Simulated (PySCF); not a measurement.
A side-by-side comparison of computed properties.

First species: C5H8O.
SMILES: `OC[C@@H]1[C@H]2C[C@@H]12`

Second species: C5H8N2O.
Cartesian coordinates in Å at the GFN2-xTB level; atoms count from 1:
```xyz
16
C5H8N2O angstrom
C      2.4803    0.1124    0.2479
O      1.1917    0.6581    0.0855
C      0.1929   -0.2620    0.0229
C      0.1420   -1.6283    0.0683
N     -1.1541   -2.0329   -0.0503
C     -1.8630   -0.9496   -0.1629
N     -1.0945    0.1737   -0.1286
C     -1.5124    1.5447   -0.2007
H      2.7425   -0.5399   -0.5908
H      3.1639    0.9584    0.2842
H      2.5501   -0.4581    1.1789
H      0.9328   -2.3420    0.1723
H     -2.9276   -0.9192   -0.2765
H     -1.5905    1.9784    0.7998
H     -0.7788    2.1152   -0.7703
H     -2.4830    1.6003   -0.6911
```

Levels: PBE0/def2-SVPD for dipole moment, HOMO energy, LUMO energy, HOMO–LUMO gap, static isotropic polarisability and electronic spatial extent ⟨r²⟩ about the centre of nuclear charge; TDDFT PBE0/def2-SVPD for lowest singlet excitation; TDA PBE0/def2-SVPD for lowest triplet excitation (Tamm–Dancoff); GFN2-xTB for rotational constant A and rotational constant C. Geometries: GFN2-xTB. Each structure is a single optimised conformer of the isolated species, non-relativistic unless stated; the electronic structure was computed with PySCF and density fitting.

The conformers computed, where there is a choice (atom-mapped SMILES and torsion angles):
- `[OH:1][CH2:2][C@@H:3]1[C@H:4]2[CH2:5][C@@H:6]12`: O1–C2–C3–C4 158°, H–O1–C2–C3 -55°
- `[CH3:1][O:2][c:3]1[cH:4][n:5][cH:6][n:7]1[CH3:8]`: C1–O2–C3–C4 -1°

(1) Which of the two has the higher ⟨r²⟩, and by how much?

(2) Which of the two has the higher HOMO–LUMO gap, and by how much?

(3) Which of the two has the higher HOMO energy, and by how much?

(4) Which has the higher T1 energy?

(5) Which of the two has the higher rotational constant C, and by how much?

(6) Which has the higher static isotropic polarisability?

(7) Which of the two has the higher dipole moment, and by how much?

(8) Which has the higher LUMO energy?

## Answers

(1) The second: 933 bohr² against 635 bohr², a difference of 298 bohr².

(2) The first: 8.04 eV against 6.54 eV, a difference of 1.50 eV.

(3) The second: -5.99 eV against -7.38 eV, a difference of 1.39 eV.

(4) The first: 6.71 eV against 4.48 eV, a difference of 2.23 eV.

(5) The first: 2.013 GHz against 1.282 GHz, a difference of 0.731 GHz.

(6) The second: 75.9 au against 59.9 au, a difference of 16.0 au.

(7) The second: 3.49 D against 2.05 D, a difference of 1.44 D.

(8) The first: 0.66 eV against 0.55 eV, a difference of 0.11 eV.

On the first: In wavenumbers S1 is 55800 cm⁻¹ (1 eV = 8065.54 cm⁻¹). A dipole of 2.05 D is allowed in C1, and pure rotational transitions are dipole-allowed.

On the second: The polarisability is 11.25 Å³ as a volume (1 au = 0.148185 Å³), or 1.26 au for each of the 60 electrons. In atomic units the dipole is 1.37 e·bohr (1 au = 2.5417 D).

Time and hardware: of two timed runs behind this (TDDFT PBE0/def2-SVPD; inputs of 14 to 16 atoms), the shorter took 39 s of wall time and the longer 72 s, on one thread of Arm Neoverse V1 or Intel Xeon at 2.5 GHz. The hosts were shared, so the times are rough.
